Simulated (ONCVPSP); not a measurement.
Po: variants of one ONCV potential

Base potential:

```
Element                 : Po
Generator               : ONCVPSP 4.0.1
Type                    : optimised norm-conserving Vanderbilt (ONCV)
Functional              : LDA (Perdew-Wang 92)
Relativity              : scalar-relativistic
Frozen core             : [Xe] 4f14
Valence charge          : 16
Reference configuration : 5d10 6s1 6p5
Partial waves           : 6s: rc 1.60 bohr, ncon 3, nbas 8, qcut 3.2 1/bohr, 2 projectors, debl 1.7 Ha; 6p: rc 2.25 bohr, ncon 5, nbas 8, qcut 4.4 1/bohr, 3 projectors, debl 3 Ha; 5d: rc 1.25 bohr, ncon 3, nbas 8, qcut 8.4 1/bohr, 3 projectors, debl 3.7 Ha
Local potential         : polynomial inside 1.00 bohr (lpopt 2, dvloc0 1 Ha)
Core correction         : none
```

Cutoffs, loose and tight: the cutoffs (Ha) at which the residual kinetic energy of the hardest occupied pseudo-wave falls to 1 and 0.1 mHa per electron. They do not see the model core or the augmentation charge, which bear on the density cutoff. Test errors are all-electron minus pseudo excitation energies from the reference, over the configurations 5d10 6s2 6p4; 5d10 6s2 6p3; 5d10 6s2 6p2; 5d9 6s2 6p4. A dash means not determined; rows that change the core or the reference have their own tests.

For the base: The cutoffs count occupied waves only; projector 2 of the s channel, the hardest unoccupied one, needs 89 Ha at the loose tolerance.

A true bound ghost makes a file unfit for plane-wave use even where its test errors are small: the radial tests pick states by their node count and pass the ghost by.

| change | outcome | cutoff, loose | cutoff, tight | bound ghosts | GHOST(+) flags above zero | largest test error (meV) |
| --- | --- | --- | --- | --- | --- | --- |
| base | generated | 28 Ha | 65 Ha | s | p | -104 |
| local potential polynomial inside 1.00 bohr (lpopt 2, dvloc0 0 Ha) | generated | 28 Ha | 65 Ha | s | p | -104 |
| functional PBE | generated | 28 Ha | 65 Ha | s | p | -116 |
| d: nproj 2 | generated | 28 Ha | 65 Ha | s | p | -104 |
| s: qcut 3.5; p: qcut 4.8; d: qcut 9.2 | generated | 28 Ha | 42 Ha | s, p | p | -115 |
| s: rc 2.26 | generated | 28 Ha | 38 Ha | s | p | +73 |
| core correction polynomial model core, fcfact 0.3 | generated | 28 Ha | 65 Ha | s | p | -137 |
| p: debl 0.3 | generated | 28 Ha | 65 Ha | s, p | p | -124 |

(1) What comes out with this change to the base: core [Xe] 4f14 5d10, valence charge 6; reference 6s2 6p2; waves now 6s: rc 1.80 bohr, ncon 4, nbas 7, qcut 3.6 1/bohr, 2 projectors, debl 0.8 Ha; 6p: rc 1.80 bohr, ncon 4, nbas 7, qcut 5.5 1/bohr, 2 projectors, debl 1.6 Ha; local potential polynomial inside 1.40 bohr (lpopt 5, dvloc0 1 Ha)?

Results:

(1) outcome: failed: ERROR pspot: first pseudo wave function has node, program will stop. Cause: the optimised pseudo-wave of the first projector has a node, so the radial equation cannot be inverted for a potential.

Time and hardware: 9 timed runs behind this (1 unconverged or failed) lasted 0.45 to 9.1 s of wall time each (median 8.2 s), on one thread (processor not recorded).
